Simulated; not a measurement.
All-electron atom: the einsteinium ion Es+ in [Xe] 4f14 5d10 5f11 6p6 7s1 6d2 (not the ground configuration). Method: Dirac Kohn-Sham, LDA (Slater exchange, Perdew-Zunger correlation), spin-unpolarised, spherical densities, point nucleus; open shells are shared between the two j in proportion to 2j + 1; computed with a radial shooting solver on a logarithmic mesh with Libxc functionals.

Unscreened Slater integrals over Kohn-Sham orbitals (eV). Large and small components are both included.

| integral | value |
|---|---|
| F0(6d5/2,6d5/2) | 9.3214 |
| F2(6d5/2,6d5/2) | 4.8441 |
| F4(6d5/2,6d5/2) | 3.1830 |
| F0(6d5/2,6d3/2) | 9.5977 |
| F2(6d5/2,6d3/2) | 4.9791 |
| G2(6d5/2,6d3/2) | 4.9643 |
| G4(6d5/2,6d3/2) | 3.2657 |
| F0(6d5/2,7s1/2) | 8.1659 |
| G2(6d5/2,7s1/2) | 3.3429 |
| F0(6d5/2,5f7/2) | 11.776 |
| F2(6d5/2,5f7/2) | 3.4947 |
| F4(6d5/2,5f7/2) | 1.7815 |
| G1(6d5/2,5f7/2) | 1.8140 |
| G3(6d5/2,5f7/2) | 1.3764 |
| G5(6d5/2,5f7/2) | 1.0405 |
| F0(6d3/2,6d3/2) | 9.9038 |
| F2(6d3/2,6d3/2) | 5.1559 |
| F0(6d3/2,7s1/2) | 8.3251 |
| G2(6d3/2,7s1/2) | 3.1229 |
| F0(6d3/2,5f7/2) | 12.413 |
| F2(6d3/2,5f7/2) | 3.9112 |
| G3(6d3/2,5f7/2) | 1.6392 |
| G5(6d3/2,5f7/2) | 1.2323 |
| F0(7s1/2,7s1/2) | 7.5050 |
| F0(7s1/2,5f7/2) | 9.4813 |
| G3(7s1/2,5f7/2) | 0.53997 |
| F0(5f7/2,5f7/2) | 22.329 |
| F2(5f7/2,5f7/2) | 11.038 |
| F4(5f7/2,5f7/2) | 7.1949 |
| F6(5f7/2,5f7/2) | 5.2790 |

Timing: the calculation behind this took 0.31 s (wall time) on one thread (processor not recorded).
